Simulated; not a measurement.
All-electron atom: neutral arsenic in [Ar] 3d10 4s2 4p3. Calculated with a radial shooting solver on a logarithmic mesh with Libxc functionals: Dirac Kohn-Sham, PBEsol, spin-unpolarised, spherical densities, point nucleus; open shells fill j = l - 1/2 first.

Normalised radial functions P(r) = r R(r) (large component), r in bohr:

```
   r/bohr * 4s1/2 (the largest magnitude, 0.794, reaches the edge; | marks zero)
 0.003459                             | *
 0.005244                             | *
 0.007886                             |  *
  0.01195                             |   *
  0.01812                             |    *
  0.02725                             |   *
  0.04131                             |  *
  0.06262                            *|
  0.09417                       *     |
   0.1427                     *       |
   0.2147                          *  |
   0.3254                             |       *
   0.4933                             |           *
   0.7418                            *|
    1.124         *                   |
    1.705  *                          |
    2.563           *                 |
    3.886                       *     |
    5.843                            *|
    8.858                             *
```

4s1/2: eigenvalue -14.420 eV, 3 radial nodes at r = 0.0585, 0.241, 0.734 bohr, <r> = 1.94 bohr, 90 % of the charge inside 2.92 bohr.

Timing: the calculation behind this took 0.15 s of wall time on one thread (processor not recorded).
